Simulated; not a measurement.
Kinetic energies: the exact non-interacting value of the Kohn-Sham orbitals and orbital-free approximations, in hartree. Species: Po4+ [Hg]; Ba [Xe] 6s2; Ne [Ne]. All-electron calculation, non-relativistic Kohn-Sham, exchange-only LDA, spin-polarised, spherical densities, point nucleus. Program: a radial shooting solver on a logarithmic mesh with Libxc functionals. Every spin shell is full or empty, so the densities are truly spherical. Functionals are evaluated on that one density, not self-consistently.

functional         Po4+       Ba       Ne
exact           20659.5  7874.73  127.491
Thomas-Fermi      19722   7468.7   116.52
von Weizsacker   7191.9   3151.4   89.397
TF + vW           26914    10620   205.91
TF + vW/9         20522   7818.9   126.45
LC94              20666   7877.0   127.19
APBEK             20670   7880.7   127.37
revAPBEK          20698   7893.8   127.97
Perdew 92         20523   7819.5   126.47
Pearson           20491   7802.1   124.20
LKT               23887   9316.9   173.87
PG1               23174   9004.6   165.56
DePristo-Kress    20620   7863.1   126.89
Ernzerhof         20564   7839.2   127.58

Timing: 3 timed runs behind this took 0.09 to 0.26 s of wall time each, on one thread (processor not recorded).
